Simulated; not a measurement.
Results at the PBE0-D4/def2-TZVP geometry: HOMO energy (ωB97M-V/def2-TZVPP) -10.07 eV; size of the dipole moment (ωB97M-V/def2-TZVPP) 1.53 D; HOMO energy (PBE0/def2-TZVPP) -7.91 eV.

Each molecule was computed in one conformer, which needn't be the lowest.

(1) Which molecule gave them?
A. `C[SiH](Cl)S[SiH2]Cl`
B. `C[SiH](F)N[SiH](O)O`
C. `C[Si@H](N)[Si@@H](N)F`
D. `[OH][GeH2][GeH2][OH]`

Results:

(1) A. The others give `C[Si@H](N)[Si@@H](N)F`: -9.35, 2.27, -7.16; `C[SiH](F)N[SiH](O)O`: -10.47, 3.36, -8.12; `[OH][GeH2][GeH2][OH]`: -9.59, 2.04, -7.49.

Wall-clock time of a run on species here: PBE0-D4/def2-TZVP vibrational analysis, 2.1 min. It ran on 4 threads of AMD EPYC 7B13. Shared host; development build.
